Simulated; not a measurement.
Reactions of CH₅AlN₂O, SMILES `N=C(O)[NH][AlH2]`.

Program: an electronic-structure code. Geometries: PBE0-D4/def2-TZVP. ΔE: electronic, gas phase. CCSD(T)/CBS is the MP2 limit (def2-TZVPP, def2-QZVPP) plus CCSD(T) − MP2 in def2-TZVPP, frozen cores. This one scheme is used for every species, atoms too. Double bonds are as drawn, so ΔE can hold a change between cis and trans. Functionals use def2-TZVPP. B3LYP here is the variant with VWN-RPA as its local correlation; programs differ in this. No spin–orbit coupling; open shells (•) take unrestricted orbitals. Spin–orbit coupling would lower the free atoms: a little for Al, C, O. For Se outer-core shells are correlated without core-valence functions, so the limit isn't a true one: a few kJ/mol of doubt a bond, and 10 to 20 or more in all where bonds break to atoms. Scalar relativity is left out up to krypton. One conformer a species, not always the lowest. Close contacts that the SMILES don't draw, and that count in the energies: O···B 1.68 Å in `BCO`.

```json
{"reaction": "`N=C(O)[NH][AlH2]` + `C=CS` → `C=[C]([AlH2])S` + `N=C(N)O`", "HF/CBS(def2) (kJ/mol)": "98", "B3LYP-D4 (kJ/mol)": "91"}
{"reaction": "`N=C(O)[NH][AlH2]` → `C=[N][Al]([NH2])[OH]`", "HF/CBS(def2) (kJ/mol)": "-204", "B3LYP-D4 (kJ/mol)": "-198"}
{"reaction": "`N=C(O)[NH][AlH2]` + `C[SeH]` → `C[Se][AlH2]` + `N=C(N)O`", "HF/CBS(def2) (kJ/mol)": "-11", "B3LYP-D4 (kJ/mol)": "-12"}
{"reaction": "`N=C(O)[NH][AlH2]` + CH₃OH → `COC(=N)O` + `[NH2][AlH2]`", "HF/CBS(def2) (kJ/mol)": "3", "B3LYP-D4 (kJ/mol)": "4"}
{"reaction": "`N=C(O)[NH][AlH2]` + `N[SiH2][SiH3]` → `[AlH2][NH][SiH2][SiH3]` + `N=C(N)O`", "HF/CBS(def2) (kJ/mol)": "0", "B3LYP-D4 (kJ/mol)": "-1"}
{"reaction": "`N=C(O)[NH][AlH2]` → `[OH][Al]1[NH]C[NH]1`", "HF/CBS(def2) (kJ/mol)": "-140", "B3LYP-D4 (kJ/mol)": "-150"}
{"reaction": "`N=C(O)[NH][AlH2]` + `O[SiH2]S` → `[AlH2][O][SiH2]S` + `N=C(N)O`", "HF/CBS(def2) (kJ/mol)": "-68", "B3LYP-D4 (kJ/mol)": "-56"}
{"reaction": "`N=C(O)[NH][AlH2]` + `C/N=C(\\N)O` → `N/C(O)=[N]\\[AlH2]` + `CNC(=N)O`", "HF/CBS(def2) (kJ/mol)": "-2", "B3LYP-D4 (kJ/mol)": "-1"}
{"reaction": "`N=C(O)[NH][AlH2]` + `BCO` → `OC[BH][AlH2]` + `N=C(N)O`", "HF/CBS(def2) (kJ/mol)": "119", "B3LYP-D4 (kJ/mol)": "137"}
{"reaction": "`N=C(O)[NH][AlH2]` → Al• + C• + 5 H• + 2 N• + O•", "HF/CBS(def2) (kJ/mol)": "2397", "B3LYP-D4 (kJ/mol)": "3626"}
```

**Question.** Give the CCSD(T)/CBS values in the same order. (An estimate is asked.)

**Answer.** The program gave: 92, -210, -14, 4, 1, -175, -53, 7, 144, 3609 kJ/mol.

Largest T1 diagnostic: 0.018, for Al•.

Wall-clock times of runs on species here (6 to 12 atoms): PBE0-D4/def2-TZVPP single point (20 runs), 0.75 to 7.5 s each on 2 to 4 threads; B3LYP-D4/def2-TZVPP single point (20 runs), 0.9 to 11 s each on 2 to 4 threads; MP2/def2-QZVPP single point (15 runs), 9.5 to 26 s each on 2 to 4 threads; CCSD(T)/def2-TZVPP single point (20 runs), 3.3 s to 2.1 min each on 2 to 4 threads, plus one NVIDIA H100 GPU for 2 of the runs; CCSD(T)/def2-QZVPP single point (5 runs), 15 s to 5.6 min each on 2 to 4 threads, plus one NVIDIA H100 GPU for 2 of the runs; PBE0-D4/def2-TZVP vibrational analysis (14 runs), 20 s to 2.5 min each on 2 to 4 threads. They ran on various AMD EPYC, Arm Neoverse and Intel Xeon processors (where recorded). Some hosts and some GPUs were shared, so the times are rough. The program was a development build.
